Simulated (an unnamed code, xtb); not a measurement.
# Ranking isomers of C3H11NSi

8 gas-phase structures of C3H11NSi, found in a search over its isomers (lower ones may exist). Each was relaxed with GFN2-xTB; where two conformers were screened, the lower at r2SCAN-D4/def2-SVP is listed:

A. `CC(C)[SiH2]N`, a singlet
B. `CC(C)N[SiH3]`, a singlet
C. `CCCN[SiH3]`, a singlet
D. `C[SiH2]N(C)C`, a singlet
E. `CCN[SiH2]C`, a singlet
F. `CCC[SiH2]N`, a singlet
G. `CC[SiH2]NC`, a singlet
H. `CCN(C)[SiH3]`, a singlet

Question: Estimate their order in r2SCAN-D4/def2-SVP energy at these geometries, lowest first.

Answer: Calculated order at r2SCAN-D4/def2-SVP: F (0.0), A (0.9), E (3.4), G (7.9), D (10.5), B (10.7), C (12.8), H (19.2) kcal/mol. Less than 1 kcal/mol parts F and A; D and B, so the order within those pairs means little.

Energies above the lowest of each column, in kcal/mol; the last columns are at BLYP-D3(BJ)/def2-SVP geometries and were run for some of them only (a dash: not run or not comparable):

```
structure  GFN2-xTB  HF/STO-3G  r2SCAN-D4/def2-SVP  BLYP-D3(BJ)/def2-SVP  CCSD(T)/def2-SVP + ΔMP2/def2-TZVPP
        F      11.0        1.1                 0.0                   0.0                                 0.0
        A      11.4        2.1                 0.9                   0.6                                 0.3
        E       9.4        0.0                 3.4                   2.5                                   –
        G      13.1        3.3                 7.9                     –                                   –
        D      10.6        2.5                10.5                     –                                   –
        B       0.0        8.7                10.7                     –                                   –
        C       3.3       10.2                12.8                     –                                   –
        H       2.2       12.5                19.2                     –                                   –
```

CCSD(T)/def2-SVP + ΔMP2/def2-TZVPP puts F lowest of those it was run on, with A within 1 kcal/mol; GFN2-xTB picks B, HF/STO-3G picks E. Flexible structures stand in one conformer each, not always the lowest. Frequencies (BLYP-D3(BJ)/def2-SVP) were run for A, F alone. ΔMP2 is the change of the MP2 energy from the smaller to the larger basis.

Over these structures GFN2-xTB departs from r2SCAN-D4/def2-SVP by 8.9 kcal/mol on average once a common shift is removed. The r2SCAN-D4/def2-SVP energy: about 2.2 s on a shared host (unnamed code).

Hardware for the timed runs behind this: 2 threads of Arm Neoverse V2. The machines were shared, and the unnamed code was a development build.
